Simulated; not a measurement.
Values are calculated unless marked as measured or tabulated.
Trend from Hf2+ to Rn2+: ionisation energy by Delta-SCF between NIST ground configurations, and size. Code: a radial shooting solver on a logarithmic mesh with Libxc functionals. Model: Dirac Kohn-Sham, PBEsol, spin-unpolarised, spherical densities, finite nucleus; open shells are shared between the two j in proportion to 2j + 1; Fermi nuclear charge, rms radius of each element as measured or else 0.836 A^(1/3) + 0.57 fm.

species       configuration  IE (eV)  NIST (eV)       kind   -e(HOMO) (eV)  outermost  <r> outermost (bohr)
Hf2+          [Xe] 4f14 5d2   21.765      22.55     theory  16.456 (5d5/2)      5d5/2                  2.13
Ta2+          [Xe] 4f14 5d3   23.602         23     theory  18.038 (5d5/2)      5d5/2                  2.01
W2+           [Xe] 4f14 5d4   25.396       26.0  semi-emp.  19.566 (5d5/2)      5d5/2                  1.90
Re2+          [Xe] 4f14 5d5   27.151         27     theory  21.048 (5d5/2)      5d5/2                  1.80
Os2+          [Xe] 4f14 5d6   28.873         25     theory  22.495 (5d5/2)      5d5/2                  1.72
Ir2+          [Xe] 4f14 5d7   30.570         28     theory  23.913 (5d5/2)      5d5/2                  1.65
Pt2+          [Xe] 4f14 5d8   32.248         29     theory  25.309 (5d5/2)      5d5/2                  1.58
Au2+          [Xe] 4f14 5d9   33.910         30     theory  26.686 (5d5/2)      5d5/2                  1.52
Hg2+         [Xe] 4f14 5d10   35.561      34.49       exp.  28.050 (5d5/2)      5d5/2                  1.46
Tl2+     [Xe] 4f14 5d10 6s1   30.150     29.852       exp.  25.406 (6s1/2)      6s1/2                  2.26
Pb2+                   [Hg]   32.461     31.937       exp.  27.498 (6s1/2)      6s1/2                  2.17
Bi2+               [Hg] 6p1   23.582     25.571       exp.  18.505 (6p3/2)      6p3/2                  2.68
Po2+               [Hg] 6p2   25.810         27  semi-emp.  20.345 (6p3/2)      6p3/2                  2.54
At2+               [Hg] 6p3   27.967      26.58  semi-emp.  22.106 (6p3/2)      6p3/2                  2.42
Rn2+               [Hg] 6p4   30.077         29  semi-emp.  23.814 (6p3/2)      6p3/2                  2.31

Reference values: NIST Atomic Spectra Database (exp. = measured, semi-emp. = semi-empirical, theory = theoretical value adopted there). Spin polarisation and multiplet splitting are left out, so open shells lie too high by an amount that depends on their filling. Sharing an open shell by 2j + 1 raises it above the true ground level by a part of the spin-orbit splitting, which enters the differences from NIST.

Beside tabulated values, note that spin-unpolarised runs miss the spin-polarisation part of the exchange energy of open shells.

Cost: 30 timed runs behind this needed 0.11 to 0.13 s of wall time each (median 0.12 s), on one thread (processor not recorded).
